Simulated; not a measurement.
A set of 12 reactions (redistribution), with CCSD(T)/CBS values in kJ/mol:

```
                                                                                               reaction      ΔE
                                      `B[SiH2][SiH2]O` + `C=C[SiH2]N` → `C=C[SiH2][SiH2]O` + `B[SiH2]N`    16.5
                    `C[CH](C)[InH2]` + `N[SiH2]N[CH2][AlH2]` → `N[SiH2][NH][InH2]` + `CC(C)[CH2][AlH2]`  -155.2
                            `CN([SiH2]O)[SiH2]O` + `C[SiH](F)Cl` → `O[SiH2][SiH](F)Cl` + `CN(C)[SiH2]O`   169.6
          `C[N](C)[Al]([OH])[OH]` + `[OH][Sn][O][SiH3]` → `[OH][Al]([OH])[O][SiH3]` + `C[N](C)[Sn][OH]`   -26.2
                      `[CH3][GeH2][CH2]Cl` + `F[Si](F)(F)[SeH]` → `Cl[CH2][GeH2][SeH]` + `C[Si](F)(F)F`   -31.0
                         `COB(C)O[SiH3]` + `C[O][Al]([F])[SH]` → `COB(S)O[SiH3]` + `C[O][Al]([CH3])[F]`    50.3
                                        `N[SiH2][TeH]` + `SS[SiH]1CO1` → `N[SiH2]SS` + `[TeH][SiH]1CO1`    -5.2
`C[O][SnH]([CH3])[SeH]` + `C=C[CH2][Al]([Cl])[Cl]` → `[Cl][Al]([Cl])[SeH]` + `C=C[CH2][SnH]([CH3])[O]C`   -14.1
                                         `[AlH2][SiH]([SiH3])CCl` + BH₃ → `[AlH2][SiH2][SiH3]` + `BCCl`     0.9
                  `[CH3][AlH][SiH2]CF` + `O[SiH](O)S[SiH3]` → `[CH3][AlH][SiH2]S[SiH3]` + `O[SiH](O)CF`    10.6
                                  `FBOC[SiH3]` + `CC[SiH](F)[SiH3]` → `F[SiH]([SiH3])C[SiH3]` + `CCOBF`   -46.3
                `F[Si]1(F)CS1` + `[CH3][Al]([SiH3])[BH]O` → `F[Si]1([SiH3])CS1` + `[CH3][Al]([F])[BH]O`   -67.4
```

Gas-phase electronic energies from the program, PBE0-D4/def2-TZVP geometries. CBS: MP2 limit from def2 TZ/QZ plus the TZ coupled-cluster correction, frozen cores. This one scheme is used for every species. DFT in def2-TZVPP. B3LYP here is the variant with VWN-RPA as its local correlation; programs differ in this. def2 core potentials past Kr. For Ge, In, Se, Sn, Te outer-core shells are correlated without core-valence functions, which leaves a few kJ/mol of doubt a bond. Scalar relativity is left out up to krypton. Each species was taken in one conformer, which may not be the lowest. Close contacts that the SMILES don't draw, and that count in the energies: In···N 2.39 Å in `N[SiH2][NH][InH2]`; Cl···Al 2.56 Å in `[AlH2][SiH]([SiH3])CCl`; F···Al 2.06 Å in `[CH3][AlH][SiH2]CF`; H···Al 1.98 Å in `[CH3][AlH][SiH2]S[SiH3]`.

Task: Give the mean, mean absolute and largest difference (level minus CCSD(T)/CBS, kJ/mol) for: PBE-D4, r2SCAN-D4, PBE0-D4, B3LYP-D4, ωB97M-V, B2PLYP, r2SCAN, PBE0, MP2/def2-TZVPP, HF/def2-QZVPP, SCS-MP2/def2-QZVPP, HF/CBS(def2), MP2/CBS(def2), CCSD/CBS(def2). (An estimate is asked.)

Result: The calculation gave: 
| level | mean | mean absolute | largest |
| --- | --- | --- | --- |
| PBE-D4 | -0.1 | 7.5 | -25.4 |
| r2SCAN-D4 | 1.3 | 3.5 | 12.5 |
| PBE0-D4 | -0.1 | 5.6 | -15.2 |
| B3LYP-D4 | 0.3 | 5.2 | 21.2 |
| ωB97M-V | 2.3 | 3.3 | 9.1 |
| B2PLYP | 0.1 | 4.1 | 15.1 |
| r2SCAN | 1.3 | 3.9 | 12.9 |
| PBE0 | -0.3 | 6.5 | 18.4 |
| MP2/def2-TZVPP | -0.1 | 2.5 | 9.7 |
| HF/def2-QZVPP | 0.1 | 6.9 | -22.7 |
| SCS-MP2/def2-QZVPP | -0.2 | 1.6 | -4.4 |
| HF/CBS(def2) | 0.2 | 6.9 | -22.7 |
| MP2/CBS(def2) | -0.2 | 3.1 | 9.7 |
| CCSD/CBS(def2) | -0.2 | 1.4 | -5.1 |

The largest T1 diagnostic in the set is 0.017, for `C[N](C)[Sn][OH]` (customary mark 0.02).

CCSD(T)/CBS is a level of theory with its own doubt, and the functionals carry their triple-zeta basis error, so these figures describe this set and don't rank the functionals.

Wall times of runs on species here (4 to 19 atoms): PBE-D4/def2-TZVPP single point (48 runs), 0.65 to 15 s each on 2 to 4 threads, plus one NVIDIA H100 GPU for 6 of the runs; r2SCAN-D4/def2-TZVPP single point (48 runs), 0.9 to 17 s each on 2 to 4 threads, plus one NVIDIA H100 GPU for 6 of the runs; B97M-V/def2-TZVPP single point (33 runs), 1.1 to 21 s each on 2 to 4 threads, plus one NVIDIA H100 GPU for one of the runs; CCSD(T)/def2-QZVPP single point (3 runs), 4.6 to 27 s each on 2 threads, plus one NVIDIA H100 GPU for 2 of the runs; PBE0-D4/def2-TZVP relaxation (48 runs), 2 s to 3.3 min each on 2 to 4 threads, plus one NVIDIA H100 GPU for 8 of the runs; PBE0-D4/def2-TZVP vibrational analysis (32 runs), 3.5 s to 10 min each on 2 to 4 threads. They ran on various AMD EPYC, Arm Neoverse and Intel Xeon processors (where recorded). Some hosts and some GPUs were shared, so the times are rough. The program was a development build.
